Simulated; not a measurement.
Neutral darmstadtium, configuration [Hg] 5f14 6p5 6d9 7s1 7d1 (a chosen configuration; the ground configuration is not known).

Method: scalar-relativistic Kohn-Sham, SCAN, spin-unpolarised, spherical densities, finite nucleus; meta-GGA in the generalised Kohn-Sham scheme; Fermi nuclear charge, rms radius 6.05 fm (estimated from 0.836 A^(1/3) + 0.57 fm); computed with a radial shooting solver on a logarithmic mesh with Libxc functionals.

Energy parts (hartree):
part                        energy
total                  -44678.9097
kinetic                 58218.0635
electron-nucleus      -118221.7922
Hartree                 15984.6176
exchange-correlation     -659.7986

Orbitals (lengths in bohr, moments of r in powers of bohr; <r^-3> diverges for s and p1/2):
orbital,occ.,eigenvalue (hartree),<r^-3>
1s,2,-6728.993,-
2s,2,-1359.369,-
2p,6,-1034.602,106500
3s,2,-363.2152,-
3p,6,-276.1347,27830
3d,10,-221.0005,2503
4s,2,-103.0626,-
4p,6,-74.82362,8014
4d,10,-53.73923,679.0
4f,14,-33.90998,158.8
5s,2,-26.33132,-
5p,6,-17.04093,2233
5d,10,-9.42084,167.0
6s,2,-4.67535,-
5f,14,-2.43584,27.48
6p,5,-2.27228,415.7
7s,1,-0.52780,-
6d,9,-0.49313,16.78
7d,1,-0.02365,0.1275

The highest occupied level is 7d at -0.643 eV. The density falls to 0.001 e/bohr^3 at r = 4.12 bohr. Summed over all electrons, <r^2> = 207.5 bohr^2, which gives a Langevin (diamagnetic) susceptibility term of -164 x 10^-6 cm^3/mol. The electron density at the nucleus is 3.361e+07 e/bohr^3 (large components only).

Empty levels of this run are not shown, since the potential may be unsettled where no density lies.

The calculation behind this took 0.22 s (wall time) on one thread (processor not recorded).
